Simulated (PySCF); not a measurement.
C7H6NO2 (charge -1).
Structure used (GFN2-xTB), in Å, numbered top down from 1:
```
atom  x, y, z in Å
N1    -3.2517   -0.6432    1.1205
C2    -2.1502   -0.3709    0.9463
C3    -0.7752   -0.0459    0.6887
C4    -0.6753    1.0503   -0.3716
C5     0.7972    1.3866   -0.6812
O6     1.0542    2.5397   -1.0650
C7     1.7278    0.3571   -0.5165
C8     1.4484   -0.9502   -0.1090
O9     2.2815   -1.8628    0.0173
C10   -0.0256   -1.2839    0.1967
H11   -0.3172    0.3086    1.6220
H12   -1.1817    1.9646   -0.0490
H13   -1.1535    0.7125   -1.2974
H14    2.7623    0.5931   -0.7311
H15   -0.0549   -2.0876    0.9381
H16   -0.4937   -1.6589   -0.7202
```

Computed at PBE0/pcSseg-1 (PySCF, non-relativistic), with Q(14N) = 0.02044 b, Q(17O) = −0.0256 b: N1, 14N (I = 1): χzz = -4.274 MHz, η = 0.041; O6, 17O (I = 5/2): χzz = 9.989 MHz, η = 0.159.

(1) Where would the pure quadrupole (NQR) lines of 14N at N1 fall for the rigid, isolated species?

(2) Where would the pure quadrupole (NQR) lines of 17O at O6 fall for the rigid, isolated species?

Results:

(1) From ν± = (3/4)|χ|(1 ± η/3) and ν0 = |χ|η/2: ν+ 3.249 MHz, ν− 3.162 MHz, ν0 0.087 MHz (nitrile nitrogen).

(2) From the eigenvalues of H = χ/[4I(2I − 1)] × [3Iz² − I(I + 1) + η(Ix² − Iy²)], steps between neighbouring levels, labelled as for η = 0: ±1/2↔±3/2 1.539 MHz, ±3/2↔±5/2 2.982 MHz (oxygen bonded to C).

In a crystal, neighbours and librations shift these lines. The pcSseg-1 basis has no diffuse functions, a weakness for an anion. GFN2-xTB bond lengths can be off by several hundredths of an ångström, more for odd bonds, and the gradients follow them. The small basis limits the accuracy of the gradients.

One conformer stands for the species.

Run time: the PBE0/pcSseg-1 NMR shielding run behind this (16 atoms in its input) took 97 s of wall time on one thread of Intel Xeon at 2.5 GHz, with a peak memory of 0.87 GiB. The host was shared with other jobs, which can slow a run.
